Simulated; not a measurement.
Pd4+, configuration [Ar] 3d10 4p6 4d6 5s2 (not the ground configuration).

Calculated with a radial shooting solver on a logarithmic mesh with Libxc functionals: Dirac Kohn-Sham, PBE, spin-unpolarised, spherical densities, point nucleus; open shells fill j = l - 1/2 first.

Energy parts (hartree):
total: -5034.99149
kinetic: 5259.18404
electron-nucleus: -12089.98474
Hartree: 1936.93839
exchange-correlation: -141.12917

Orbitals (lengths in bohr, moments of r in powers of bohr; <r^-3> diverges for s and p1/2; r(max) is where P^2 peaks):
1s1/2: occ. 2; eigenvalue (hartree) -890.6414; <r^4> 4.882e-06; <r^2> 0.001371; r(max) 0.02065
2s1/2: occ. 2; eigenvalue (hartree) -132.5581; <r^4> 0.0008732; <r^2> 0.02250; r(max) 0.1169
2p1/2: occ. 2; eigenvalue (hartree) -123.1735; <r^4> 0.0005709; <r^2> 0.01685; r(max) 0.09050
2p3/2: occ. 4; eigenvalue (hartree) -117.3142; <r^4> 0.0006541; <r^2> 0.01818; <r^-3> 3252; r(max) 0.09467
3s1/2: occ. 2; eigenvalue (hartree) -26.31010; <r^4> 0.04138; <r^2> 0.1642; r(max) 0.3418
3p1/2: occ. 2; eigenvalue (hartree) -22.60670; <r^4> 0.04125; <r^2> 0.1599; r(max) 0.3283
3p3/2: occ. 4; eigenvalue (hartree) -21.58301; <r^4> 0.04598; <r^2> 0.1690; <r^-3> 577.5; r(max) 0.3381
3d3/2: occ. 4; eigenvalue (hartree) -15.02996; <r^4> 0.04235; <r^2> 0.1501; <r^-3> 88.04; r(max) 0.2805
3d5/2: occ. 6; eigenvalue (hartree) -14.82555; <r^4> 0.04383; <r^2> 0.1529; <r^-3> 83.10; r(max) 0.2833
4p1/2: occ. 2; eigenvalue (hartree) -4.62132; <r^4> 1.720; <r^2> 1.066; r(max) 0.8741
4p3/2: occ. 4; eigenvalue (hartree) -4.43687; <r^4> 1.902; <r^2> 1.121; <r^-3> 104.5; r(max) 0.8964
4d3/2: occ. 4; eigenvalue (hartree) -2.55718; <r^4> 4.095; <r^2> 1.575; <r^-3> 11.80; r(max) 0.9967
4d5/2: occ. 2; eigenvalue (hartree) -2.53024; <r^4> 4.223; <r^2> 1.600; <r^-3> 11.11; r(max) 1.004
5s1/2: occ. 2; eigenvalue (hartree) -1.71817; <r^4> 35.61; <r^2> 5.012; r(max) 1.963

The highest occupied level is 5s1/2 at -46.754 eV. The density falls to 0.001 e/bohr^3 at r = 3.52 bohr.

Time and hardware: the run behind this took 0.11 s of wall time on one thread (processor not recorded).
